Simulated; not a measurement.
Compare A (`CB1CN1`) with its isomer B (`BC(C)=N`).

Gas-phase electronic energies from the program, PBE0-D4/def2-TZVP geometries. CBS: MP2 limit from def2 TZ/QZ plus the TZ coupled-cluster correction, frozen cores. Functionals use def2-TZVPP. Each species was taken in one conformer, which may not be the lowest.

Q: Which is lower in electronic energy at CCSD(T)/CBS, and by how much? (Best estimate.)

A: The calculation gave: A, by 90.0 kJ/mol.

Q: Give E(B) − E(A) in kJ/mol with PBE0-D4, CCSD/def2-TZVPP, PBE-D4, r2SCAN-D4, LDA (SPW92), CCSD(T)/def2-SVP, B2PLYP. (Estimate.)

A: the program gave: PBE0-D4 107.9, CCSD/def2-TZVPP 87.6, PBE-D4 100.0, r2SCAN-D4 98.5, LDA (SPW92) 126.5, CCSD(T)/def2-SVP 94.8, B2PLYP 89.1. None reverses the order clearly.

Q: Does the order hold for the free energy at 298.15 K (harmonic terms from PBE0-D4)? (Best estimate.)

A: Computed: Yes: G(B) − G(A) = +81.2 kJ/mol, for one conformer each.

Largest T1 diagnostic: 0.015.

At CCSD(T), def2-SVP lies +4.8 kJ/mol from the extrapolated value and def2-TZVPP −3.8 kJ/mol. In def2-TZVPP, CCSD(T) changes the Hartree–Fock value by +18.0 kJ/mol (the triples alone add −1.4 kJ/mol) and MP2 changes it by +31.1 kJ/mol.

Wall times of runs on species here (10 atoms): PBE-D4/def2-TZVPP single point (2 runs), 2.8 to 3 s each; PBE0-D4/def2-TZVP vibrational analysis (2 runs), 2 to 2.3 min each. They ran on 2 threads of Arm Neoverse V1. The hosts were shared, so the times are rough. The program was a development build.
